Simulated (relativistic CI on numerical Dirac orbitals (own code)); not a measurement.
Cn LI: q coefficients and field-shift factors

Calculated at this level of theory: Dirac-Coulomb-Breit CI, orbitals from a KLI potential per configuration, derivatives by finite differences, unscaled Slater integrals, QED left out (own radial code, finite nucleus).

CI space (outside the closed core [Kr] 4d10): 4f14.5s2, 4f14.5s.5p, 4f14.5p2, 4f14.5s.5d, 4f14.5s.5f, 4f14.5d2, 4f12.5s2.5p2, 4f14.5p.5d. Levels of other configurations are missing.

With x = (α/α₀)² − 1 an excitation energy changes as ω = ω₀ + qx; K = 2q/ω₀ is the relative enhancement. Terms are leading LS components, so labels can repeat. The field-shift factor is F = δν/δ⟨r²⟩ for the transition from the lowest level.

Lowest level 4f14.5s2 1S_0.

```tsv
Level	ω₀ (cm⁻¹)	q (cm⁻¹)	K	F (GHz/fm²)
4f14.5s.5p 3P°_0	834717	206900	0.496	-26800
4f14.5s.5p 3P°_1	899887	230400	0.512	-26900
4f14.5p2 3P_0	1877106	470500	0.501	-53800
4f14.5s.5p 3P°_2	3081923	4.153e+06	2.7	-34700
4f14.5s.5p 1P°_1	3194534	4.109e+06	2.57	-34300
4f14.5p2 3P_1	4060379	4.368e+06	2.15	-61600
4f14.5p2 1D_2	4073471	4.364e+06	2.14	-60900
4f14.5s.5d 3D_1	4509148	4.239e+06	1.88	-34400
4f14.5s.5d 3D_2	4542857	4.237e+06	1.87	-34700
4f14.5s.5d 3D_3	4888974	4.655e+06	1.9	-34300
4f14.5s.5d 1D_2	4944779	4.634e+06	1.87	-34600
4f14.5p.5d 3F°_2	5393776	4.488e+06	1.66	-61500
4f14.5p.5d 3D°_1	5513771	4.452e+06	1.61	-61400
4f14.5p.5d 3P°_2	5837926	4.882e+06	1.67	-61400
4f14.5p.5d 3F°_3	5842413	4.879e+06	1.67	-61100
4f14.5p2 3P_2	6312240	8.254e+06	2.62	-69100
4f14.5p2 1S_0	6374789	8.265e+06	2.59	-69100
4f14.5s.5f 3F°_2	6576530	4.656e+06	1.42	-34100
4f14.5s.5f 3F°_3	6583933	4.673e+06	1.42	-34200
4f14.5s.5f 3F°_4	6678941	4.765e+06	1.43	-34100
4f14.5s.5f 1F°_3	6713171	4.771e+06	1.42	-34400
4f14.5p.5d 3D°_2	7677643	8.375e+06	2.18	-69100
4f14.5p.5d 3P°_0	7698350	8.375e+06	2.18	-69100
```

At this charge energies of transitions that change n are usually good to better than 1 %, and those within a shell (Δn = 0) to a few per cent.
